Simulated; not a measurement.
Values are calculated unless marked as measured or tabulated.
The hafnium ion Hf47+, configuration [Ne] 3s1 3p6 3d7 4d1 (not the ground configuration).

Code: a radial shooting solver on a logarithmic mesh with Libxc functionals. Model: Dirac Kohn-Sham, PBE, spin-unpolarised, spherical densities, finite nucleus; open shells are shared between the two j in proportion to 2j + 1; Fermi nuclear charge, rms radius 5.347 fm.

Energy parts (eV):
total: -360471.98
kinetic: 407072.68
electron-nucleus: -821981.79
Hartree: 60108.96
exchange-correlation: -5671.83

Orbitals (lengths in bohr, moments of r in powers of bohr; <r^-3> diverges for s and p1/2; r(max) is where P^2 peaks):
| orbital | occ. | eigenvalue (eV) | r(max) | <r> | <r^-3> |
|---|---|---|---|---|---|
| 1s1/2 | 2 | -67929.32 | 0.01190 | 0.01899 | - |
| 2s1/2 | 2 | -13808.09 | 0.06811 | 0.07943 | - |
| 2p1/2 | 2 | -13329.65 | 0.05078 | 0.06580 | - |
| 2p3/2 | 4 | -12126.37 | 0.05736 | 0.07343 | 15000 |
| 3s1/2 | 1 | -4963.242 | 0.1882 | 0.2004 | - |
| 3p1/2 | 2 | -4762.916 | 0.1758 | 0.1896 | - |
| 3p3/2 | 4 | -4479.861 | 0.1884 | 0.2022 | 3703 |
| 3d3/2 | 2.8 | -4161.470 | 0.1465 | 0.1754 | 646.1 |
| 3d5/2 | 4.2 | -4097.420 | 0.1500 | 0.1793 | 555.8 |
| 4s1/2 | 0 | -2494.437 | 0.3896 | 0.3903 | - |
| 4p1/2 | 0 | -2408.182 | 0.3830 | 0.3843 | - |
| 4p3/2 | 0 | -2307.881 | 0.4020 | 0.4017 | 1341 |
| 4d3/2 | 0.4 | -2176.230 | 0.3794 | 0.3836 | 235.0 |
| 4d5/2 | 0.6 | -2153.248 | 0.3846 | 0.3885 | 200.4 |
| 4f5/2 | 0 | -2018.130 | 0.3067 | 0.3485 | 56.03 |
| 4f7/2 | 0 | -2010.597 | 0.3087 | 0.3507 | 54.18 |
| 5d3/2 | 0 | -1348.235 | 0.6864 | 0.6523 | 115.1 |
| 5d5/2 | 0 | -1337.020 | 0.6931 | 0.6583 | 97.79 |

The highest occupied level is 4d5/2 at -2153.2 eV. The configuration is held as typed, so some empty levels lie below it. Summed over all electrons, <r^2> = 0.7993 bohr^2, which gives a Langevin (diamagnetic) susceptibility term of -0.633 x 10^-6 cm^3/mol. The density falls to 0.001 e/bohr^3 at r = 0.91 bohr.

Timing: the calculation behind this needed 0.1 s (wall time) on one thread (processor not recorded).
